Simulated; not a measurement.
Reactions of FGaH₂Se, SMILES `[F][GaH][SeH]`.

Program: an electronic-structure code. Geometries: PBE0-D4/def2-TZVP. ΔE: electronic, gas phase. CCSD(T)/CBS is the MP2 limit (def2-TZVPP, def2-QZVPP) plus CCSD(T) − MP2 in def2-TZVPP, frozen cores. This one scheme is used for every species. Open shells (•) are unrestricted, without spin–orbit coupling. def2 core potentials past Kr. For Ga, Ge, Se, Sn outer-core shells are correlated without core-valence functions, which leaves a few kJ/mol of doubt a bond. Scalar relativity is left out up to krypton. One conformer a species, not always the lowest. Close contacts that the SMILES don't draw, and that count in the energies: Cl···Al 2.50 Å in `[CH3][Al]([CH3])[CH2]Cl`.

| reaction | MP2/CBS(def2) (kcal/mol) | CCSD(T)/CBS(def2) (kcal/mol) |
| --- | --- | --- |
| `[F][GaH][SeH]` + `C=CC=[Se]` → `C=CC(=[Se])[SeH]` + `[F][GaH2]` | 28.4 | 30.7 |
| `[F][GaH][SeH]` + HCl → `[F][GaH][Cl]` + H₂Se | -2.0 | -2.3 |
| `[F][GaH][SeH]` → `[F][GaH]`• + `[SeH]`• | 88.5 | 85.2 |
| `[F][GaH][SeH]` + `[Cl][GeH2][Cl]` → `[Cl][GeH]([Cl])[SeH]` + `[F][GaH2]` | 11.4 | 12.1 |
| `[F][GaH][SeH]` + H₂S → `[F][GaH][SH]` + H₂Se | 3.3 | 3.2 |
| `[F][GaH][SeH]` + `BOCO` → `OCOB[SeH]` + `[F][GaH2]` | 11.4 | 11.3 |
| `[F][GaH][SeH]` + `C[O][Sn]([SH])([Cl])[Cl]` → `[F][Ga]([SH])[SeH]` + `C[O][SnH]([Cl])[Cl]` | -5.8 | -6.4 |
| `[F][GaH][SeH]` + `O=[C](S)[GaH2]` → `O=C(S)[SeH]` + `[F][GaH][GaH2]` | 19.6 | 19.3 |
| `[F][GaH][SeH]` + CH₃OH → `C[O][GaH][SeH]` + H–F | 5.6 | 6.4 |
| `[F][GaH][SeH]` + `[CH3][Al]([CH3])[CH2]Cl` → `Cl[CH2][GaH][SeH]` + `[CH3][Al]([CH3])[F]` | -21.9 | -21.1 |

Largest T1 diagnostic: 0.018, for `C=CC=[Se]`.

Wall-clock times of runs on species here (2 to 13 atoms): PBE0-D4/def2-TZVPP single point (27 runs), 0.15 to 7 s each on 2 to 4 threads, plus one NVIDIA H100 GPU for one of the runs; PBE0-D4/def2-TZVP vibrational analysis (23 runs), 1.2 s to 3.8 min each on 2 to 4 threads, plus one NVIDIA H100 GPU for one of the runs. They ran on various AMD EPYC, Arm Neoverse and Intel Xeon processors (where recorded). Some hosts and some GPUs were shared, and the program was a development build.
